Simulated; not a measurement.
Results at the PBE0-D4/def2-TZVP geometry: size of the dipole moment (PBE/def2-TZVPP) 1.61 D; HOMO–LUMO gap (ωB97M-V/def2-TZVPP) 9.88 eV; LUMO energy (PBE/def2-TZVPP) -2.18 eV.

Question: Which molecule gave them?
A. `C[O][Al]([OH])[O][SiH3]`
B. `C[NH][Al]([F])[Cl]`
C. `O=C=[N][AlH][F]`
D. `[CH3][Al]([I])[I]`

Answer: D. The others give `C[NH][Al]([F])[Cl]`: 2.46, 10.67, -1.42; `O=C=[N][AlH][F]`: 1.54, 11.57, -2.08; `C[O][Al]([OH])[O][SiH3]`: 1.45, 11.64, -1.46.

Wall-clock times of runs on species here: PBE0-D4/def2-TZVP vibrational analysis (4 runs), 80 s to 1.7 min each. They ran on 2 to 4 threads of AMD EPYC 7R13 or Arm Neoverse V2 (where recorded), plus one NVIDIA H100 GPU for one of the runs. Some shared hosts and GPUs; development build.
